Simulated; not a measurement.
Computed with an electronic-structure code on PBE0-D4/def2-TZVP structures; ΔE is electronic, products minus reactants. CCSD(T)/CBS is the MP2 limit (def2-TZVPP, def2-QZVPP) plus CCSD(T) − MP2 in def2-TZVPP, frozen cores. Functionals use def2-TZVPP. B3LYP here is the variant with VWN-RPA as its local correlation; programs differ in this. Each species was taken in one conformer, which may not be the lowest.

Reaction (formal exchange of groups at a B–Si bond): `C[Si](O)(S)BF` + `CCF` → `CC(F)BF` + `C[SiH](O)S`

```json
{"level": "PBE-D4", "ΔE (eV)": "-0.19"}
{"level": "r2SCAN-D4", "ΔE (eV)": "-0.27"}
{"level": "B3LYP-D4", "ΔE (eV)": "-0.25"}
{"level": "ωB97M-V", "ΔE (eV)": "-0.34"}
{"level": "B2PLYP", "ΔE (eV)": "-0.30"}
{"level": "r2SCAN", "ΔE (eV)": "-0.28"}
{"level": "PBE0", "ΔE (eV)": "-0.25"}
{"level": "MP2/def2-QZVPP", "ΔE (eV)": "-0.32"}
```

(1) What does CCSD(T)/CBS give? (Best estimate.)

Largest T1 diagnostic among the species: 0.013.

Results:

(1) Computed: -0.29 eV. The listed levels differ from it by 0.10, 0.02, 0.04, -0.05, -0.01, 0.01, 0.04, -0.03 eV.

From PBE to PBE0 (25 % exact exchange), in def2-TZVPP and without D4, ΔE moves by −0.04 eV. In def2-TZVPP, CCSD(T) changes the Hartree–Fock value by +0.08 eV (the triples alone add +0.02 eV) and MP2 changes it by +0.05 eV.

CCSD(T)/CBS has its own doubt, a few kJ/mol and more with outer-core shells, so smaller differences from it don't rank the levels.

Wall-clock times of runs on species here (8 to 12 atoms): PBE0-D4/def2-TZVPP single point (4 runs), 1.6 to 3.8 s each on 2 to 4 threads, plus one NVIDIA H100 GPU for one of the runs; PBE0-D4/def2-TZVP vibrational analysis (2 runs), 30 s to 2.5 min each on 2 threads. They ran on AMD EPYC 7R13 or Arm Neoverse V2 (where recorded). Some hosts and some GPUs were shared, and the program was a development build.
